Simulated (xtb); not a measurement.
xtb input (GFN1-xTB):

```bash
xtb mol.xyz --gfn 1 --opt tight --chrg 0 --uhf 0
```
mol.xyz:
```
3

O     -1.36687604     0.55831406    -0.03290379
Se     0.00828182    -0.28161326     0.00618097
O      1.33167830     0.63854228     0.00663467
```

Output:

```
           -------------------------------------------------
          |                Calculation Setup                |
           -------------------------------------------------

           -------------------------------------------------
          |                 G F N 1 - x T B                 |
           -------------------------------------------------

        Reference                      10.1021/acs.jctc.7b00118
      * Hamiltonian:
        H0-scaling (s, p, d)           1.850000    2.250000    2.000000
        zeta-weighting                 0.000000
      * Dispersion:
        s8                             2.400000
        a1                             0.630000
        a2                             5.000000
        s9                             0.000000
      * Repulsion:
        kExp                           1.500000
        rExp                           1.000000
      * Coulomb:
        alpha                          2.000000
        third order                    atomic
        anisotropic                    false
      * Halogen bond correction:
        rad-scale                      1.300000
        damping                        0.440000

          ...................................................
          :                      SETUP                      :
          :.................................................:
          :  # basis functions                  18          :
          :  # atomic orbitals                  17          :
          :  # shells                            7          :
          :  # electrons                        18          :
          :  # halogen bonds                     0          :
          :  max. iterations                   250          :
          :  Hamiltonian                  GFN1-xTB          :
          :  restarted?                      false          :
          :  GBSA solvation                  false          :
          :  PC potential                    false          :
          :  electronic temp.          300.0000000     K    :
          :  accuracy                    1.0000000          :
          :  -> integral cutoff          0.2500000E+02      :
          :  -> integral neglect         0.1000000E-07      :
          :  -> SCF convergence          0.1000000E-05 Eh   :
          :  -> wf. convergence          0.2000000E-04 e    :
          :  Broyden damping             0.4000000          :
          :  net charge                          0          :
          :  unpaired electrons                  0          :
          ...................................................

 iter      E             dE          RMSdq      gap      omega  full diag
   1    -12.6379226 -0.126379E+02  0.774E+00    2.95       0.0  T
   2    -12.6255069  0.124156E-01  0.362E+00    2.62       1.0  T
   3    -12.4705469  0.154960E+00  0.614E+00    3.58       1.0  T
   4    -12.6428615 -0.172315E+00  0.286E-01    2.86       1.0  T
   5    -12.6434293 -0.567860E-03  0.794E-02    2.83       1.0  T
   6    -12.6434633 -0.339417E-04  0.271E-02    2.82       2.1  T
   7    -12.6434682 -0.493519E-05  0.958E-04    2.82      60.2  T
[...]

 SCC (total)                   0 d,  0 h,  0 min,  0.002 sec
 SCC setup                      ...        0 min,  0.000 sec (  2.695%)
 Dispersion                     ...        0 min,  0.000 sec (  0.510%)
 classical contributions        ...        0 min,  0.000 sec (  0.217%)
 integral evaluation            ...        0 min,  0.001 sec ( 37.867%)
 iterations                     ...        0 min,  0.000 sec ( 13.389%)
 molecular gradient             ...        0 min,  0.001 sec ( 41.274%)
 printout                       ...        0 min,  0.000 sec (  3.513%)

         :::::::::::::::::::::::::::::::::::::::::::::::::::::
         ::                     SUMMARY                     ::
         :::::::::::::::::::::::::::::::::::::::::::::::::::::
         :: total energy             -12.623572583887 Eh    ::
         :: gradient norm              0.000035020923 Eh/a0 ::
         :: HOMO-LUMO gap              2.895196512998 eV    ::
         ::.................................................::
         :: SCC energy               -12.652647261282 Eh    ::
         :: -> electrostatic           0.075586020289 Eh    ::
         :: repulsion energy           0.029603272620 Eh    ::
         :: dispersion energy         -0.000528595224 Eh    ::
         :: halogen bond corr.         0.000000000000 Eh    ::
         :: add. restraining           0.000000000000 Eh    ::
         :: total charge               0.000000000000 e     ::
         :::::::::::::::::::::::::::::::::::::::::::::::::::::

           -------------------------------------------------
          |                Property Printout                |
           -------------------------------------------------

    * Orbital Energies and Occupations

         #    Occupation            Energy/Eh            Energy/eV
      -------------------------------------------------------------
         1        2.0000           -1.1004150             -29.9438
         2        2.0000           -0.8399059             -22.8550
         3        2.0000           -0.7906207             -21.5139
         4        2.0000           -0.6611562             -17.9910
         5        2.0000           -0.6519191             -17.7396
         6        2.0000           -0.6453114             -17.5598
         7        2.0000           -0.5936313             -16.1535
         8        2.0000           -0.5787330             -15.7481
         9        2.0000           -0.5473862             -14.8951 (HOMO)
        10                         -0.4409897             -11.9999 (LUMO)
        11                         -0.3030423              -8.2462
        12                         -0.2653056              -7.2193
        13                         -0.1542058              -4.1962
        14                         -0.0793683              -2.1597
        15                         -0.0742702              -2.0210
        16                          0.2940300               8.0010
        17                          1.0996285              29.9224
      -------------------------------------------------------------
                  HL-Gap            0.1063965 Eh            2.8952 eV
             Fermi-level           -0.4941879 Eh          -13.4475 eV

  Mulliken/CM5 charges         n(s)   n(p)   n(d)
     1O    -0.32389 -0.39683   1.736  4.588  0.000
     2Se    0.64778  0.79367   1.899  2.799  0.654
     3O    -0.32389 -0.39683   1.736  4.588  0.000

Wiberg/Mayer (AO) data.
largest (>0.10) Wiberg bond orders for each atom

 ---------------------------------------------------------------------------
     #   Z sym  total        # sym  WBO       # sym  WBO       # sym  WBO
 ---------------------------------------------------------------------------
     1   8 O    2.282 --     2 Se   2.034     3 O    0.249
     2  34 Se   4.067 --     3 O    2.034     1 O    2.034
     3   8 O    2.282 --     2 Se   2.034     1 O    0.249
 ---------------------------------------------------------------------------

Topologies differ in total number of bonds
Writing topology from bond orders to xtbtopo.mol

 dipole moment from electron density (au)
     X       Y       Z
   0.0457  -1.5541   0.0341  total (Debye):    3.953

           -------------------------------------------------
          |                Geometry Summary                 |
           -------------------------------------------------

      molecular mass/u    :      110.9581984
   center of mass at/Å    :        0.0002049      -0.0069660       0.0001529
Note: The following floating-point exceptions are signalling: IEEE_DENORMAL
normal termination of xtb
  moments of inertia/u·Å² :        0.1551583E+02   0.5809358E+02   0.7360941E+02
rotational constants/cm⁻¹ :        0.1086480E+01   0.2901806E+00   0.2290146E+00

 * 2 selected distances

     #   Z          #   Z                                           value/Å
     1   8 O        2  34 Se                                      1.5801530 (max)
     2  34 Se       3   8 O                                       1.5801530 (min)

 * 1 distinct bonds (by element types)

   Z      Z             #   av. dist./Å        max./Å        min./Å
   8 O   34 Se          2     1.5801530     1.5801530     1.5801530

optimized geometry written to: xtbopt.xyz

           -------------------------------------------------
          | TOTAL ENERGY              -12.623572583887 Eh   |
          | GRADIENT NORM               0.000035020923 Eh/α |
          | HOMO-LUMO GAP               2.895196512998 eV   |
           -------------------------------------------------

------------------------------------------------------------------------
------------------------------------------------------------------------
 total:
 SCF:
 ANC optimizer:
```
